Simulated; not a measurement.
A set of 12 reactions (ligand exchange), with CCSD(T)/CBS values in kJ/mol:

| reaction | ΔE |
| --- | --- |
| `[F][SnH2][I]` + CH₃NH₂ → `C[NH][SnH2][F]` + HI | 107.4 |
| `C[CH2][InH2]` + `C[NH][GeH3]` → `C[N]([GeH3])[InH2]` + `CC` | -72.2 |
| `C=[C]([AlH2])[GeH3]` + `N[SiH2]F` → `F[SiH2][NH][AlH2]` + `C=[CH][GeH3]` | -92.2 |
| `B[CH]([AlH2])BN` + `CBN` → `CB[NH][AlH2]` + `BCBN` | -22.0 |
| `O=CB(F)F` + HI → `FB(F)I` + `C=O` | -63.5 |
| `[SiH3]N[AsH2]` + `O=CO` → `O=CO[SiH3]` + `N[AsH2]` | -23.8 |
| `NC(F)([SiH3])S` + `OBF` → `FBO[SiH3]` + `NC(F)S` | -96.4 |
| `B[Si](F)(F)F` + `N[SiH](O)O` → `O[SiH](O)N[Si](F)(F)F` + BH₃ | -107.6 |
| `C[Si@@H](Cl)S[Si@@H](F)Cl` + `S[SiH2]Cl` → `F[SiH](Cl)S[SiH2]Cl` + `C[SiH](S)Cl` | 6.1 |
| `C[SiH](O)CF` + CH₃OH → `CO[SiH](C)O` + `CF` | -130.0 |
| `[OH][Ga]([SH])[O][SiH3]` + CH₃OH → `C[O][Ga]([OH])[SH]` + `O[SiH3]` | 18.8 |
| `[Cl][Sn]([Cl])([Cl])[Cl]` + HI → `[Cl][Sn]([Cl])([Cl])[I]` + HCl | -31.6 |

Program: an electronic-structure code. Geometries: PBE0-D4/def2-TZVP. ΔE: electronic, gas phase. CBS: MP2 limit from def2 TZ/QZ plus the TZ coupled-cluster correction, frozen cores. This one scheme is used for every species. Functionals use def2-TZVPP. B3LYP here is the variant with VWN-RPA as its local correlation; programs differ in this. def2 core potentials past Kr. For As, Ga, Ge, I, In, Sn outer-core shells are correlated without core-valence functions, which leaves a few kJ/mol of doubt a bond. Scalar relativity is left out up to krypton. One conformer a species, not always the lowest. Close contacts that the SMILES don't draw, and that count in the energies: H···Al 1.95 Å in `CB[NH][AlH2]`.

Question: Give the mean, mean absolute and largest difference (level minus CCSD(T)/CBS, kJ/mol) for: PBE-D4, r2SCAN-D4, PBE0-D4, B3LYP-D4, ωB97X-V, PBE0, HF/def2-TZVPP, MP2/def2-TZVPP, SCS-MP2/def2-TZVPP, CCSD(T)/def2-TZVPP, HF/def2-QZVPP, MP2/def2-QZVPP, SCS-MP2/def2-QZVPP, HF/CBS(def2). (An estimate is asked.)

Answer: the program gave:
```
             level  mean  mean absolute  largest
            PBE-D4   6.5            7.5     17.2
         r2SCAN-D4   1.4            2.4      6.6
           PBE0-D4   5.0            5.2     11.6
          B3LYP-D4   1.1            1.5      6.1
           ωB97X-V   2.0            2.7      9.5
              PBE0   5.3            5.6     14.4
     HF/def2-TZVPP  -3.4           12.0    -34.3
    MP2/def2-TZVPP  -2.2            2.9     -7.7
SCS-MP2/def2-TZVPP  -2.6            3.7     -8.5
CCSD(T)/def2-TZVPP  -0.3            2.7    -12.0
     HF/def2-QZVPP  -3.9           12.6    -36.6
    MP2/def2-QZVPP  -2.2            2.8     -8.7
SCS-MP2/def2-QZVPP  -2.5            2.8     -7.6
      HF/CBS(def2)  -4.0           12.7    -36.9
```

The largest T1 diagnostic in the set is 0.016, for `O=CO` (customary mark 0.02).

CCSD(T)/CBS is a level of theory with its own doubt, and the functionals carry their triple-zeta basis error, so these figures describe this set and don't rank the functionals.

Wall-clock times of runs on species here (2 to 13 atoms): PBE-D4/def2-TZVPP single point (45 runs), 0.25 to 15 s each on 2 to 4 threads, plus one NVIDIA H100 GPU for 5 of the runs; B3LYP-D4/def2-TZVPP single point (45 runs), 0.25 to 12 s each on 2 to 4 threads, plus one NVIDIA H100 GPU for 5 of the runs; wB97X-V/def2-TZVPP single point (45 runs), 0.6 to 46 s each on 2 to 4 threads, plus one NVIDIA H100 GPU for 5 of the runs; MP2/def2-QZVPP single point (33 runs), 4 to 40 s each on 2 to 4 threads, plus one NVIDIA H100 GPU for 6 of the runs; PBE0-D4/def2-TZVP relaxation (45 runs), 0.65 s to 2.3 min each on 2 to 4 threads, plus one NVIDIA H100 GPU for 6 of the runs; PBE0-D4/def2-TZVP vibrational analysis (38 runs), 1.5 s to 4.2 min each on 2 to 4 threads, plus one NVIDIA H100 GPU for 2 of the runs. They ran on various AMD EPYC, Arm Neoverse and Intel Xeon processors (where recorded). Some hosts and some GPUs were shared, so the times are rough. The program was a development build.
